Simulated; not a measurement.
Results of a calculation; reference values are marked as such.
Hs3+, 105 electrons, occupied as [Rn] 5f14 6d4 7s0.5 7d0.5 (fractional occupations, a model configuration). Level of theory: scalar-relativistic Kohn-Sham, r2SCAN, spin-polarised, spherical densities, finite nucleus; open shells are filled with parallel spins first (spin-orbit coupling, left out, can overturn this in heavy ions); meta-GGA in the generalised Kohn-Sham scheme; Fermi nuclear charge, rms radius 5.97 fm (estimated from 0.836 A^(1/3) + 0.57 fm) (a radial shooting solver on a logarithmic mesh with Libxc functionals).

Local quantities along the radius. ELF = 1/(1 + alpha^2) is the electron localisation function; alpha = (tau - tau_W)/tau_unif compares the Pauli kinetic energy density with that of the uniform gas (summed over spins). tau is taken from the large components.

| r (bohr) | ELF | alpha |
|---|---|---|
| 0.0006444 | 1.000 | 0.01366 |
| 0.0008945 | 1.000 | 0.01699 |
| 0.001242 | 1.000 | 0.02205 |
| 0.001724 | 0.999 | 0.03027 |
| 0.002393 | 0.998 | 0.04469 |
| 0.003322 | 0.995 | 0.07258 |
| 0.004575 | 0.983 | 0.1308 |
| 0.006351 | 0.930 | 0.2735 |
| 0.008816 | 0.717 | 0.6277 |
| 0.01224 | 0.394 | 1.241 |
| 0.01699 | 0.370 | 1.305 |
| 0.02358 | 0.631 | 0.7645 |
| 0.03274 | 0.752 | 0.5744 |
| 0.04545 | 0.537 | 0.9294 |
| 0.06309 | 0.360 | 1.335 |
| 0.08758 | 0.652 | 0.7311 |
| 0.1216 | 0.582 | 0.8470 |
| 0.1688 | 0.352 | 1.357 |
| 0.2324 | 0.691 | 0.6689 |
| 0.3226 | 0.485 | 1.030 |
| 0.4479 | 0.402 | 1.220 |
| 0.6218 | 0.638 | 0.7527 |
| 0.8631 | 0.465 | 1.073 |
| 1.198 | 0.524 | 0.9525 |
| 1.663 | 0.518 | 0.9654 |
| 2.309 | 0.342 | 1.388 |
| 3.205 | 0.051 | 4.331 |
| 4.45 | 0.029 | 5.745 |
| 6.177 | 0.019 | 7.135 |
| 8.575 | 0.001 | 32.05 |

On this mesh the ELF has minima near r = 0.014, 0.063, 0.17, 0.38, 0.86 bohr, which separate the shells, and maxima near 0.033 (0.75), 0.10 (0.70), 0.23 (0.69), 0.62 (0.64), 1.4 (0.55).

Timing: the run behind this took 0.34 s (wall time) on one thread of Arm Neoverse V2. The host was shared, so the time is rough.
